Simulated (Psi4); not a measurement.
HBe, charge +1, singlet, geometry from GFN2-xTB (such geometries of metal compounds can be far from the true shape) (a state made from the parent by changing its charge). Base run: Psi4 with PBE0/pcseg-1.

Psi4 was given this input:
```
memory 2 GB

molecule mol {
1 1
Be   -0.000000   -0.000000   -0.279547
H     0.000000    0.000000    1.118187
}

set {
  basis pcseg-1
  reference rks
}

energy('pbe0')
print_variables()
```

Each row names what was changed in the base input (with any setting that the change needs).

```json
[
 {"change": "base", "basis functions": "14", "E (Eh)": "-14.90544"},
 {"change": "basis = STO-3G", "basis functions": "6", "E (Eh)": "-14.72363"},
 {"change": "basis = def2-SV(P)", "basis functions": "11", "E (Eh)": "-14.89405"},
 {"change": "basis = 6-31G*", "basis functions": "17", "E (Eh)": "-14.91100"},
 {"change": "basis = 6-31G**", "basis functions": "20", "E (Eh)": "-14.91140"},
 {"change": "basis = 6-311G**", "basis functions": "24", "E (Eh)": "-14.91263"},
 {"change": "basis = def2-TZVP", "basis functions": "25", "E (Eh)": "-14.91283"},
 {"change": "basis = pcseg-2", "basis functions": "29", "E (Eh)": "-14.91350"},
 {"change": "basis = 6-311++G**", "basis functions": "29", "E (Eh)": "-14.91267"},
 {"change": "basis = aug-cc-pVDZ", "basis functions": "32", "E (Eh)": "-14.91027"},
 {"change": "basis = def2-TZVPP", "basis functions": "33", "E (Eh)": "-14.91290"},
 {"change": "basis = cc-pVTZ", "basis functions": "44", "E (Eh)": "-14.91383"},
 {"change": "basis = def2-QZVPP", "basis functions": "66", "E (Eh)": "-14.91501"}
]
```

Totals compare only among sets that treat the same electrons; sets with core potentials leave the core out.
